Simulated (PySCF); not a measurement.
Compound: C₆H₇F₃GaN.
Bonds: F1–C2, C2–F3, C2–F4, C2–C5, C5–C6 (aromatic), C6–C7 (aromatic), C7–N8 (aromatic), N8–Ga9, N8–C10 (aromatic), C10–C11 (aromatic), C5–C11 (aromatic). Hydrogens: H12 on C6; H13 on C7; H14, H15, H16 on Ga9; H17 on C10; H18 on C11.

Computed with PySCF at PBE0/pcSseg-1, non-relativistic, on one gas-phase PBE0-D3(BJ)/def2-SVP geometry that isn't relaxed in the solvent. The solvent is an IEF-PCM continuum (Bondi radii, 1.10 Å for H, scaled by 1.2). Only the electrostatic response of the medium enters. Spin–orbit coupling is left out although an atom past zinc is present.

Gas phase at PBE0/pcSseg-1: HOMO -7.51 eV, LUMO -2.64 eV, dipole 4.18 D.

**Question.** What does the continuum do to the energy, the frontier levels and the dipole at PBE0/pcSseg-1 in chloroform and tetrahydrofuran?

**Answer.** 
```json
{"solvent": "chloroform", "ε": "4.711", "E(solvent) − E(gas) (kcal/mol)": "-6.41", "polarisation term (kcal/mol)": "-7.10", "distortion of the solute (kcal/mol)": "0.69", "HOMO (eV)": "-7.83", "LUMO (eV)": "-2.22", "dipole (D)": "4.90"}
{"solvent": "tetrahydrofuran", "ε": "7.426", "E(solvent) − E(gas) (kcal/mol)": "-7.29", "polarisation term (kcal/mol)": "-8.19", "distortion of the solute (kcal/mol)": "0.90", "HOMO (eV)": "-7.88", "LUMO (eV)": "-2.17", "dipole (D)": "5.00"}
```

Polarisation term: ½ Σ q·V over the induced surface charges. Distortion: the rise of the solute's own energy as its density leaves the gas-phase optimum. From chloroform to tetrahydrofuran the lowering changes by a factor 1.14, Onsager's factor (ε − 1)/(2ε + 1) by 1.14 and ε itself by 1.6.

**Question.** Which radius a makes the point-dipole formula ΔE = −[(ε − 1)/(2ε + 1)]·μ²/a³ give the value in tetrahydrofuran, with the gas-phase dipole?

**Answer.** μ = 1.643 au and |ΔE| = 0.01162 Eh give a = 2.41 Å; the farthest nucleus lies 3.96 Å from the centroid of the nuclei, so such a sphere wouldn't even hold the nuclei. The formula assumes a rigid point dipole at the centre of a sphere.

**Question.** Which Hirshfeld charges (PBE0/pcSseg-1) respond most in chloroform (means over atoms taken as equivalent)?

**Answer.** 
```csv
atoms,environment,gas (e),solvent (e),change
H14/H15/H16,hydrogen on gallium,-0.168,-0.179,-0.011
H12/H18,aromatic hydrogen,+0.066,+0.074,+0.008
C6/C11,aromatic CH carbon,-0.035,-0.029,+0.006
N8,nitrogen bonded to 2 C and Ga,-0.052,-0.057,-0.005
H13/H17,aromatic hydrogen,+0.074,+0.079,+0.005
F1/F3/F4,fluorine of a CF3 group,-0.080,-0.083,-0.003
```

**Question.** Which Mayer bond orders change most in chloroform?

**Answer.** 
```tsv
bond	length (Å)	gas	solvent	change
N8–Ga9	2.141	0.215	0.252	+0.037
Ga9–H14	1.583	0.941	0.923	-0.018
C7–N8	1.335	1.340	1.324	-0.016
N8–C10	1.335	1.339	1.323	-0.016
C6–C7	1.390	1.414	1.424	+0.010
C10–C11	1.389	1.416	1.425	+0.009
Ga9–H15	1.584	0.922	0.913	-0.009
Ga9–H16	1.584	0.922	0.913	-0.009
```

**Question.** How do the nuclear quadrupole coupling constants eQVzz/h respond in chloroform?

**Answer.** 
```
    nucleus  Q (barn)  gas (MHz)  solvent (MHz)  η gas  η solvent
  14N at N8   0.02044      -3.63          -3.35   0.27       0.25
69Ga at Ga9     0.171     109.16         101.77   0.00       0.01
```

The values belong to the conformer `[F:1][C:2]([F:3])([F:4])[c:5]1[cH:6][cH:7][n+:8]([GaH3-:9])[cH:10][cH:11]1`: F1–C2–C5–C6 -150°.

Cost: 3 timed runs behind this (PBE0/pcSseg-1 NMR shielding; inputs of 18 atoms) took 45 to 53 s of wall time each, on one thread of Arm Neoverse V2. The hosts were shared, so the times are rough.
